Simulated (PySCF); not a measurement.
Point groups of optimised structures. Method: PBE0-D3(BJ)/def2-SVP geometry optimisation, gas phase in PySCF 2.14.0. The symmetry is that of the one conformer found, every atom within 0.08 Å of its image; none is proved a minimum here.

Point group, rotor type and polarity of VH2Cl2 (`[H][V]([H])([Cl])[Cl]`) [radical]?

C2v; near-prolate asymmetric top; symmetry number 2; 4 operations, which sort the 5 atoms into 3 sets; dipole 0.61 D.

Point group, rotor type and polarity of `[CH2:1]=[CH:2][NH:3][C:4](=[O:5])/[CH:6]=[CH:7]/[O:8][CH3:9]` with C1–C2–N3–C4 180°, C2–N3–C4–O5 0°, N3–C4–C6–C7 180°, C6–C7–O8–C9 0°, H–C9–O8–C7 -60° (nearest H)?

Cs; near-prolate asymmetric top; symmetry number 1; 2 operations, which sort the 18 atoms into 17 sets; dipole 4.68 D, in the ab plane, which is the mirror; A, B, C = 5137, 641.9, 572.7 MHz; heavy atoms equivalent by symmetry: none.

phenyldichloroborane, `c1ccccc1B(Cl)Cl`: symmetry, top, dipole?

C2v; asymmetric top; symmetry number 2; 4 operations, which sort the 14 atoms into 9 sets; dipole 2.27 D, along a, the twofold axis; A, B, C = 2054, 769.2, 559.6 MHz.

Point group, rotor type and polarity of `[OH:1][B:2]([OH:3])[c:4]1[cH:5][cH:6][c:7]([SH:8])[cH:9][n:10]1` with H–O1–B2–O3 174°, O1–B2–O3–H -2°, C6–C7–S8–H -179°?

C1; near-prolate asymmetric top; symmetry number 1; this conformer is chiral (no improper operation); dipole 2.13 D; A, B, C = 3720, 537.1, 473.9 MHz.

What symmetry has `[F:1][C@@H:2]1[CH2:3][C@H:4]1[F:5]`?

C2; asymmetric top; symmetry number 2; 2 operations, which sort the 9 atoms into 5 sets; this conformer is chiral (no improper operation); dipole 1.03 D, along b, the twofold axis; heavy atoms equivalent by symmetry: F1/F5, C2/C4.

What symmetry has `[CH3:1][AlH:2][F:3]` with H–C1–Al2–F3 -58° (nearest H)?

Cs; asymmetric top; symmetry number 1; 2 operations, which sort the 7 atoms into 6 sets; dipole 1.83 D, in the ab plane, which is the mirror.

Point group, rotor type and polarity of `[O:1]=[C:2]([Cl:3])[CH:4]1[CH2:5][CH2:6]1` with O1–C2–C4–C5 145°?

Cs; asymmetric top; symmetry number 1; 2 operations, which sort the 11 atoms into 8 sets; dipole 3.21 D, in the ab plane, which is the mirror; A, B, C = 4383, 2476, 1803 MHz.

Timing: 7 timed runs behind this (PBE0-D3(BJ)/def2-SVP geometry optimisation; inputs of 5 to 18 atoms) took 8.3 s to 5.3 min of wall time each (median 89 s), on one thread of Arm Neoverse N1 or Arm Neoverse V2 (where recorded). Some hosts were shared with other jobs.
